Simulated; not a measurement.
Reactions of `CC(C)[Si]O`.

Gas-phase electronic energies from the program, PBE0-D4/def2-TZVP geometries. CCSD(T)/CBS is the MP2 limit (def2-TZVPP, def2-QZVPP) plus CCSD(T) − MP2 in def2-TZVPP, frozen cores. This one scheme is used for every species. def2 core potentials past Kr. For Sn outer-core shells are correlated without core-valence functions, which leaves a few kJ/mol of doubt a bond. Each species was taken in one conformer, which may not be the lowest.

(1) Order these by ΔE at CCSD(T)/CBS, lowest first. (An estimate is asked.)
A. `CC(C)[Si]O` → `OC1([SiH3])CC1`
B. `CC(C)[Si]O` + `F[SiH2]N[SiH3]` → `C[SiH2]N[SiH2]F` + `CC[Si]O`
C. `CC(C)[Si]O` + H–F → `CC(C)[Si]F` + H₂O
D. `CC(C)[Si]O` + `C[CH](C)[SnH2][CH](C)C` → `C[CH](C)[SnH]([CH](C)C)[CH](C)C` + `O[SiH]`
E. `CC(C)[Si]O` → `CC(C)O[SiH]`
F. `CC(C)[Si]O` + H₂ → `CC(C)[SiH]` + H₂O
G. `CC(C)[Si]O` → `C1C[SiH2]CO1`
H. `CC(C)[Si]O` + NH₃ → `N[Si]O` + `CCC`

Largest T1 diagnostic: 0.016, for `O[SiH]`.

Results:

(1) H (-1.29 eV), B (-0.55 eV), C (-0.33 eV), D (+0.11 eV), E (+0.57 eV), G (+0.78 eV), F (+1.26 eV), A (+1.58 eV).

Wall-clock times of runs on species here: PBE0-D4/def2-TZVP vibrational analysis (14 runs), 0.15 s to 3.9 min each. They ran on 2 to 4 threads of various AMD EPYC and Arm Neoverse processors (where recorded), plus one NVIDIA H100 GPU for one of the runs. Some shared hosts and GPUs; development build.
